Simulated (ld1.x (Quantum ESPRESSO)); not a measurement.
## Ge: TM pseudisation with PW91, scalar-relativistic reference atom.

- Element: Ge
- Generator: ld1.x (Quantum ESPRESSO) 7.5
- Type: norm-conserving Troullier–Martins (Kleinman–Bylander form)
- Functional: PW91
- Relativity: scalar-relativistic
- Frozen core: [Ne]
- Valence charge: 22
- Reference configuration: 3s2 3p6 3d10 4s1 4p0 (charge +3)
- Partial waves: 3s (bound): rc 0.65 bohr; 3p (bound): rc 0.55 bohr; 3d (bound): rc 1.15 bohr
- Local potential: the d channel
- Core correction: none

Occupied shells without a wave of their own: 4s. They enter only through the test configuration that unscreens the potential.

All-electron outer shells of the reference configuration (PW91, scalar-relativistic, ld1.x):

```csv
shell,level (eV),outermost node (bohr),outermost maximum (bohr)
2p,-1233.37,–,0.14
3s,-202.55,0.26,0.54
3p,-149.72,0.23,0.54
3d,-63.23,–,0.50
4s,-40.54,0.76,1.62
4p,-30.14,0.81,1.86
```

Problem. Does the generator finish with these settings?

Solution. Yes, a potential is produced.

Problem. Estimate the cutoffs (Ry, on a coarse ladder) from which the occupation-weighted sum of valence levels, in a spherical-Bessel basis at the reference potential, stays within 10 and 1 mRy of its value at 400 Ry.

Solution. over 300 Ry and over 300 Ry.

Problem. Does the potential have ghost states?

Solution. No extra level below or beside the all-electron valence levels (s, p, d, f tested).

Problem. Which valence shell sets the plane-wave cutoff?

Solution. 3s: its level needs over 300 Ry to come within 1 mRy, against 300 Ry for 4s.

Problem. Tests: 3s2 3p6 3d10 4s2 4p2; 3s2 3p6 3d10 4s2 4p1; 3s2 3p6 3d10 4s2 4p0; 3s2 3p6 3d10 4s0 4p0; 3s2 3p6 3d10 4s2 4p2.3; 3s2 3p6 3d9 4s2 4p3; 3s2 3p6 3d10 4s2 4p1.5. Which has the largest error in its energy relative to the reference configuration, and how large is it?

Solution. 3s2 3p6 3d9 4s2 4p3, with -2239 meV (all-electron minus pseudo) on -28.26 eV.

Cost: the run behind this took 10 s of wall time on one thread (processor not recorded).
